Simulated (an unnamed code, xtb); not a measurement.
One start relaxed at several levels (xtb for GFN2-xTB, else the unnamed code in def2-TZVPD; the unnamed code runs restricted): Ga2H5O2 (charge -1), drawn as [OH][GaH2-][O][GaH2].

```xyz
9

O      0.1320    -1.1666    -0.5323
Ga     0.3335     0.5945    -0.9344
O     -1.2521     1.3974    -1.3568
Ga     0.1760    -1.5638     1.2506
H      1.2623     0.6715    -2.2616
H      1.0774     1.3857     0.2662
H     -1.8271     1.5598    -0.5693
H     -1.2509    -1.1986     2.0328
H      1.3489    -1.6801     2.1049
```
Charge -1, spin multiplicity 1.

Bonds are judged by distance (1.2 times the sum of covalent radii, 1.32 for bridging hydrogen, 1.5 where pieces are held stiffly; atoms across a flat four-ring of two O, N, S or halogen bridges, and doubly bridged s-block atoms, are not joined).

| level | first stationary point | lowering from it (kcal/mol) | final structure | point group | Ga–Ga bonds (Å) | Ga–O bonds (Å) | Ga–H bonds (Å) | lowest mode (cm⁻¹) | rough cost (core-s, shared machine) |
|---|---|---|---|---|---|---|---|---|---|
| GFN2-xTB | very flat minimum (lowest mode 8i cm⁻¹; its symmetry is not resolved) | 0.0 | same bonds | C1 | - | 1.670 to 1.910 | 1.561 to 1.575 | 8i | - |
| B3LYP (VWN5)-D3(BJ) | minimum | 0.0 | [?] | C1 | [?] | [?] | [?] | 94 | 600 |

Question: Estimate the withheld B3LYP (VWN5)-D3(BJ) entries.

Answer: 
- B3LYP (VWN5)-D3(BJ), final structure: formed Ga–Ga, Ga–H (bonds: 1 Ga–Ga, 5 Ga–H, 3 Ga–O, 1 H–O)
- B3LYP (VWN5)-D3(BJ), Ga–Ga bonds (Å): 2.659
- B3LYP (VWN5)-D3(BJ), Ga–O bonds (Å): 1.834 to 1.867
- B3LYP (VWN5)-D3(BJ), Ga–H bonds (Å): 1.578 to 1.884

GFN2-xTB: Another start of this set ends 0.61 kcal/mol lower at this level (bonds 4 Ga–H, 3 Ga–O, 1 H–O; C1).
B3LYP (VWN5)-D3(BJ): Another start of this set ends 5.41 kcal/mol lower at this level (bonds 1 Ga–Ga, 3 Ga–H, 2 Ga–O, 2 H–O; C1).
